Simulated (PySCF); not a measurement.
Finite-field polarisability of S²⁺ (sulfur, charge +2)

[Ne] 3s2 3p2, high-spin 3P determinant. Calculation: PySCF 2.14, in def2-TZVPPD (6s6p4d1f, 51 functions); no relativity, point nucleus. Frozen: [Ne]. Energy changes in a uniform field (μhartree):

```json
{"axis": "x", "F (au)": "0.0051", "HF": "-100.708", "MP2": "-96.281", "CCSD": "-95.756", "CCSD(T)": "-95.653"}
{"axis": "x", "F (au)": "0.0102", "HF": "-402.837", "MP2": "-385.143", "CCSD": "-383.038", "CCSD(T)": "-382.626"}
{"axis": "y", "F (au)": "0.0052", "HF": "-99.325", "MP2": "-96.058", "CCSD": "-94.874", "CCSD(T)": "-94.734"}
{"axis": "y", "F (au)": "0.0104", "HF": "-397.338", "MP2": "-384.273", "CCSD": "-379.536", "CCSD(T)": "-378.973"}
```

By symmetry the remaining axis equals y.

**Question.** Derive α along x at CCSD(T) from the two fields.

**Answer.** With ΔE = −αF²/2 − γF⁴/24, α = −(16 ΔE(F) − ΔE(2F))/(6F²) = 7.355 bohr³.

**Question.** And the mean polarisability at each level?

**Answer.** The components xx, yy, zz at CCSD(T) are 7.355, 7.007, 7.007, the third axis being equal by symmetry to one of the two computed. Means: HF 7.479, MP2 7.204, CCSD 7.132, CCSD(T) 7.123 bohr³.
